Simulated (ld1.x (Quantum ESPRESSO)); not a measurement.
# Logarithmic derivatives: zinc (Zn), PAW

* Element: zinc (Zn)
* Generator: ld1.x (Quantum ESPRESSO) 7.5
* Type: PAW
* Functional: PBE
* Relativity: scalar-relativistic
* Frozen core: [Ar]
* Valence charge: 12
* Reference configuration: 3d10 4s1.75 4p0.25
* Partial waves: 4s (bound): rcut 1.40, rcutus 1.95 bohr; 4s channel at 0.25 Ry: rcut 1.40, rcutus 1.95 bohr; 4p (bound): rcut 2.65, rcutus 3.00 bohr; 4p channel at 0.5 Ry: rcut 2.65, rcutus 3.00 bohr; 3d (bound): rcut 0.55, rcutus 0.70 bohr; 3d channel at 1.45 Ry: rcut 0.55, rcutus 0.70 bohr; 4f channel at -0.05 Ry: rcut 2.40, rcutus 2.70 bohr; 4f channel at 2.2 Ry: rcut 2.40, rcutus 2.70 bohr
* Local potential: all-electron potential smoothed inside 1.10 bohr (lloc = -1)
* Core correction: a·sin(br)/r model core, default radius (ld1.x builds one for every PAW set, though the input has nlcc=.false.)
* Augmentation charge: BESSEL, radius 0.45 bohr

The phase is arctan(r·u′/u) with u = r·R(r), unwrapped; energies in Ry, scanned from -3 to 5 Ry. A pole is an energy at which the radial function vanishes at the test radius. The pseudo phase is shifted by a multiple of π to meet the all-electron one at the reference energy, and phase errors are pseudo minus all-electron; the curves can meet again beyond the range given. Levels narrower than the energy grid can be missing from the lists of poles.

```tsv
channel	radius (bohr)	reference energy (Ry)	poles, all-electron	poles, pseudo	unbroken range about the reference energy with phases within 0.05 rad	phase error 1 Ry above the reference energy (rad)
s	3.25	-0.47	0.05, 4.47	0.05, 4.45	the whole range	-0.000
p	3.25	-0.10	0.85	0.85, 3.79	below 2.2	-0.000
d	3.25	-0.79	-0.77, 2.30	-0.77, 2.30	the whole range	+0.000
f	3.25	-0.05	3.33	-2.09, 3.32	-2.1 to 4.8	-0.000
```

Note: ghost state, extra bound levels that the all-electron valence spectrum of the same l lacks: s at -75.9 eV (f not tested). A true bound ghost makes a file unfit for plane-wave use. Its overlap operator is not positive definite in a basis up to 400 Ry (lowest eigenvalue f -4.24), so the file is unfit for use: the generalised eigenproblem breaks down once the basis is large enough, and its test numbers describe a broken file.

Phases in the d channel:

| E (Ry) | all-electron | pseudo |
| --- | --- | --- |
| -3.00 | 1.399 | 1.399 |
| -2.52 | 1.384 | 1.384 |
| -2.04 | 1.364 | 1.364 |
| -1.56 | 1.337 | 1.337 |
| -1.08 | 1.283 | 1.283 |
| -0.60 | -1.837 | -1.837 |
| -0.12 | -1.967 | -1.967 |
| 0.36 | -2.233 | -2.233 |
| 0.84 | -3.328 | -3.328 |
| 1.32 | -4.346 | -4.346 |
| 1.80 | -4.597 | -4.597 |
| 2.28 | -4.709 | -4.709 |
| 2.76 | -4.790 | -4.790 |
| 3.24 | -4.879 | -4.879 |
| 3.72 | -5.039 | -5.039 |
| 4.20 | -5.659 | -5.660 |
| 4.68 | -7.264 | -7.264 |

The calculation behind this took 2.2 s on one thread (processor not recorded).
